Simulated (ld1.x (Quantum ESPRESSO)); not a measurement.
Scattering properties, ultrasoft potential for neptunium

* Element: Np
* Generator: ld1.x (Quantum ESPRESSO) 7.5
* Type: ultrasoft
* Functional: PBE
* Relativity: scalar-relativistic
* Frozen core: [Xe] 4f14 5d10
* Valence charge: 15
* Reference configuration: 5f4 6s2 6p6 6d1 7s0 7p0 (charge +2)
* Partial waves: 6s (bound): rcut 1.80, rcutus 2.00 bohr; 7s (bound, empty): rcut 1.80, rcutus 2.00 bohr; 6p (bound): rcut 2.25, rcutus 2.45 bohr; 7p (bound, empty): rcut 2.25, rcutus 2.45 bohr; 6d (bound): rcut 2.35, rcutus 2.55 bohr; 6d channel at 3.45 Ry: rcut 2.35, rcutus 2.55 bohr; 5f (bound): rcut 1.35, rcutus 1.65 bohr; 5f channel at 2 Ry: rcut 1.35, rcutus 1.65 bohr
* Local potential: all-electron potential smoothed inside 1.35 bohr (lloc = -2)
* Core correction: none
* Augmentation charge: built from norm-conserving waves at rcut, not smoothed further

The phase is arctan(r·u′/u) with u = r·R(r), unwrapped; energies in Ry, scanned from -7 to 5 Ry. A pole is an energy at which the radial function vanishes at the test radius. The pseudo phase is shifted by a multiple of π to meet the all-electron one at the reference energy, and phase errors are pseudo minus all-electron; the curves can meet again beyond the range given. Levels narrower than the energy grid can be missing from the lists of poles.

Task: For each channel, where are the poles, and over which energies does the pseudopotential scatter like the atom?

Result:

```json
{"channel": "s", "radius (bohr)": "2.75", "reference energy (Ry)": "-1.11", "poles, all-electron": "-4.53, 2.70", "poles, pseudo": "-4.54, -3.66, 3.95", "unbroken range about the reference energy with phases within 0.05 rad": "not even at the reference energy", "phase error 1 Ry above the reference energy (rad)": "+1.374"}
{"channel": "p", "radius (bohr)": "2.75", "reference energy (Ry)": "-0.75", "poles, all-electron": "-2.32, 4.91", "poles, pseudo": "-2.44, -1.85", "unbroken range about the reference energy with phases within 0.05 rad": "not even at the reference energy", "phase error 1 Ry above the reference energy (rad)": "+0.281"}
{"channel": "d", "radius (bohr)": "2.75", "reference energy (Ry)": "-1.05", "poles, all-electron": "0.36", "poles, pseudo": "0.79", "unbroken range about the reference energy with phases within 0.05 rad": "-1.3 to -1.0", "phase error 1 Ry above the reference energy (rad)": "+0.053"}
{"channel": "f", "radius (bohr)": "2.75", "reference energy (Ry)": "-1.29", "poles, all-electron": "-1.13, 3.93", "poles, pseudo": "-1.13, 0.98", "unbroken range about the reference energy with phases within 0.05 rad": "below 0.2", "phase error 1 Ry above the reference energy (rad)": "+0.020"}
```

An occupied level of the Bessel-basis test differs from the generator's by 0.96 Ry, so cutoffs and ghosts were not judged. Its overlap operator is not positive definite in a basis up to 400 Ry (lowest eigenvalue p -0.04), so the file is unfit for use: the generalised eigenproblem breaks down once the basis is large enough, and its test numbers describe a broken file.

Phases in the p channel:

```
E (Ry)  all-electron  pseudo
 -7.00         1.405   4.544
 -6.48         1.395   4.533
 -5.96         1.381   4.519
 -5.44         1.364   4.501
 -4.92         1.341   4.475
 -4.40         1.303   4.434
 -3.88         1.232   4.352
 -3.36         0.998   4.081
 -2.84        -1.003   2.128
 -2.32        -1.571   1.430
 -1.80        -1.690  -1.587
 -1.28        -1.765  -1.680
 -0.76        -1.840  -1.738
 -0.24        -1.948  -1.794
  0.28        -2.155  -1.861
  0.80        -2.701  -1.956
  1.32        -3.747  -2.118
  1.84        -4.264  -2.451
  2.36        -4.458  -3.155
  2.88        -4.556  -3.876
  3.40        -4.615  -4.221
  3.92        -4.656  -4.384
  4.44        -4.688  -4.476
  4.96        -4.715  -4.534
```

Time and hardware: the calculation behind this took 3.2 s on one thread (processor not recorded).
